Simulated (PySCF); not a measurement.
Species: mer-W(N2)3(CO)3, C₃N₆O₃W (singlet state).
Bonds: W1–N2, W1–N4, W1–N6, W1–C8, W1–C10, W1–C12, N2–N3, N4–N5, N6–N7, C8–O9, C10–O11, C12–O13.

Method: PBE0-D3(BJ)/def2-SVP geometry optimisation, gas phase, def2 core potentials past Kr (PySCF 2.14.0); density fitting, grid level 1; the optimiser is geomeTRIC in internal coordinates, started from a GFN2-xTB structure with every atom displaced at random (about 0.03 Å).

Step 3: E = -19987.1960 eV
```
atom  x, y, z in Å  |  force x, y, z in eV/Å
W1     -0.0047    0.0049   -0.0043    0.015  -0.398  -0.077
N2      0.0516   -0.0291    2.0689   -0.169   0.141   0.177
N3      0.0853   -0.0356    3.1819    0.035  -0.042  -0.186
N4      0.0055    0.0164   -2.0885    0.044   0.032   0.396
N5     -0.0108    0.0271   -3.1982    0.028  -0.014  -0.292
N6      2.1152   -0.0175    0.0825   -0.378   0.138  -0.203
N7      3.2203   -0.0210    0.1228    0.558  -0.042   0.068
C8     -2.0141   -0.0045   -0.0523    0.409   0.134   0.129
O9     -3.1578    0.0118   -0.0737   -0.516  -0.063  -0.032
C10    -0.0567    2.0583   -0.0076    0.031   0.139   0.076
O11    -0.1121    3.2015   -0.0024   -0.014   0.033  -0.025
C12    -0.0220   -2.0591   -0.0048   -0.074  -0.420  -0.028
O13    -0.0691   -3.2055   -0.0021    0.032   0.362  -0.002
```

Step 4: E = -19987.2141 eV
```
atom  x, y, z in Å  |  force x, y, z in eV/Å
W1     -0.0013   -0.0056   -0.0006   -0.169  -0.039  -0.047
N2      0.0079   -0.0082    2.0728    0.001  -0.004  -0.036
N3      0.0184   -0.0038    3.1848    0.004  -0.007   0.029
N4      0.0376   -0.0002   -2.0793   -0.023   0.027   0.053
N5      0.0417    0.0042   -3.1913    0.035  -0.006   0.006
N6      2.1271   -0.0033    0.0313    0.193   0.024  -0.025
N7      3.2375    0.0004    0.0470   -0.159  -0.008   0.006
C8     -2.0194   -0.0102   -0.0248   -0.081   0.049   0.023
O9     -3.1691   -0.0033   -0.0348    0.191  -0.026  -0.007
C10    -0.0425    2.0619    0.0192    0.017   0.016  -0.017
O11    -0.0924    3.2054    0.0341   -0.007  -0.072  -0.002
C12    -0.0315   -2.0729   -0.0152   -0.010  -0.032   0.024
O13    -0.0834   -3.2166   -0.0211    0.009   0.081  -0.006
```

Task: Estimate the geometry and energy of step 5. (The exact step hangs on the optimiser's Hessian estimate; all steps are aligned on step 4, rigid shifts and turns removed.)

Result: E = -19987.2155 eV, largest force 0.091 eV/Å
```
atom  x, y, z in Å  |  force x, y, z in eV/Å
W1     -0.0044   -0.0049    0.0024   -0.042  -0.028  -0.050
N2     -0.0013   -0.0235    2.0762    0.031   0.044  -0.005
N3      0.0065   -0.0293    3.1884   -0.003  -0.014   0.001
N4      0.0444    0.0103   -2.0727   -0.033  -0.012   0.016
N5      0.0608    0.0188   -3.1847    0.028   0.000   0.001
N6      2.1277    0.0032    0.0196    0.090  -0.006   0.017
N7      3.2373    0.0083    0.0292   -0.063   0.001  -0.004
C8     -2.0160   -0.0078   -0.0158   -0.013   0.015   0.001
O9     -3.1645   -0.0058   -0.0244    0.005  -0.008  -0.004
C10    -0.0413    2.0599    0.0046    0.002   0.008   0.051
O11    -0.0907    3.2031    0.0095   -0.004  -0.010  -0.016
C12    -0.0379   -2.0707   -0.0039    0.001   0.000  -0.004
O13    -0.0901   -3.2137   -0.0062    0.002   0.009  -0.003
```

The energy changes by -0.0014 eV. The first-order estimate −F·Δx gives -0.0037 eV and the mean of the old and new forces, exact on a quadratic surface, -0.0014 eV. The step makes an angle of 82° with the force vector and moves no atom by more than 0.028 Å.

What follows is the cost of the whole optimisation. Time: 4.1 min of wall time; peak memory 1.0 GiB. Hardware: one thread, Intel Xeon Platinum 8488C (x86_64), no GPU, shared host.
